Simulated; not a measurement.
Initial-state core-level shifts of the radon ion Rn+ when its valence configuration changes from [Hg] 6p5. Method: scalar-relativistic Kohn-Sham, SCAN, spin-polarised, spherical densities, finite nucleus; open shells are filled with parallel spins first (spin-orbit coupling, left out, can overturn this in heavy ions); meta-GGA in the generalised Kohn-Sham scheme; Fermi nuclear charge, rms radius 5.6915 fm; computed with a radial shooting solver on a logarithmic mesh with Libxc functionals. Shifts are changes of the shell-averaged eigenvalues in eV (positive: less bound); the change of the density at the nucleus, which sets a Mossbauer isomer shift, is in e/bohr^3, on a base of 4.092e+06.

valence	1s	3s	3d	4p	density at nucleus
[Xe] 4f14 5d9.5 6s2 6p5.5	-3.651	-3.704	-3.729	-3.573	+68.8
[Xe] 4f14 5d10 6s1 6p6	-1.795	-1.788	-1.781	-1.792	-551.4
[Xe] 4f13 5d10 6s2 6p6	-24.210	-28.423	-28.250	-23.078	+443.2
[Xe] 4f14 5d9 6s2 6p6	-7.309	-7.416	-7.467	-7.145	+141.4
[Xe] 4f13.5 5d10 6s1.5 6p6	-12.914	-15.004	-14.913	-12.383	-62.1
[Xe] 4f14 5d10 6s1.5 6p5.5	-0.900	-0.898	-0.895	-0.898	-271.1
[Xe] 4f13.5 5d10 6s2 6p5.5	-12.020	-14.112	-14.024	-11.491	+218.5

Run times: 8 timed runs behind this took 0.36 to 0.49 s of wall time each (median 0.42 s), on one thread (processor not recorded).
